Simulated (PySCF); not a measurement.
C2H6Be, triplet, at a GFN2-xTB geometry (such geometries of metal compounds can be far from the true shape) (a higher spin typed on purpose: for a closed-shell molecule this is an excited state).

PySCF was given this input:
```python
from pyscf import gto, scf, dft

mol = gto.M(
    atom='''
Be   -0.59152127    0.70896578   -0.63342377
C     1.13440018    0.00719197   -0.73541234
H     1.28983073   -0.98387002   -0.33764093
H     1.76816124    0.71259916   -0.21638952
H     1.35999967    0.01622931   -1.79335439
C    -0.94778652   -0.23317114    0.93652144
H    -1.24312704   -1.23319179    0.65224707
H    -1.78917585    0.28924441    1.37214650
H    -0.13928561   -0.28099911    1.65003172
''',
    basis='def2-svp',
    spin=2,
    verbose=3,
)

mf = dft.UKS(mol)
mf.xc = 'camb3lyp'
mf.kernel()
mf.analyze()
```

Question: Give the <S^2> at the level CAMB3LYP/def2-SVP (PySCF).

Answer: 2.007

Question: Predict the nuclear repulsion energy from CAMB3LYP/def2-SVP.

Answer: 52.9514 Eh

Question: What total energy does CAMB3LYP/def2-SVP give?

Answer: -94.2767 Eh

Question: What is the computed number of basis functions (CAMB3LYP/def2-SVP)?

Answer: 67

Question: Predict the HOMO energy from CAMB3LYP/def2-SVP.

Answer: -5.59 eV

Question: What dipole moment does CAMB3LYP/def2-SVP give?

Answer: 2.15 D

These values belong to the state on which the SCF converged, which isn't shown to be the lowest.
